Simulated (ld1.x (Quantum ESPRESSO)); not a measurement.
# Pu (Z = 94): RRKJ pseudisation with PBE, scalar-relativistic reference atom.

plutonium (Pu), norm-conserving RRKJ (Kleinman–Bylander form), made with ld1.x (Quantum ESPRESSO) 7.5 (PBE, scalar-relativistic). Core [Rn], reference 5f6 6d0 7s2 7p0. Waves: 7s (bound): rc 3.40 bohr; 7p (bound, empty): rc 4.20 bohr; 5f (bound): rc 1.50 bohr; 6d (bound, empty): rc 3.65 bohr. Local part: the d channel. Core correction: none. rho0 = 0.02.

All-electron outer shells of the reference configuration (PBE, scalar-relativistic, ld1.x):

| shell | level (eV) | outermost node (bohr) | outermost maximum (bohr) |
| --- | --- | --- | --- |
| 6s | -49.01 | 0.75 | 1.29 |
| 6p | -22.38 | 0.85 | 1.56 |
| 7s | -3.85 | 1.69 | 3.47 |
| 5f | -1.97 | 0.42 | 0.99 |
| 6d | -1.32 | 1.03 | 2.48 |
| 7p | -0.96 | 2.19 | 5.18 |

Task: Does the generator finish with these settings?

Result: No. ld1.x (Quantum ESPRESSO) 7.5 stopped with "compute_chi: n is too large": the Bessel-function wave could not be built (negative determinant in compute_phi), and the routine for χ then failed on it.

Run time: the calculation behind this lasted 0.79 s of wall time on one thread (processor not recorded).
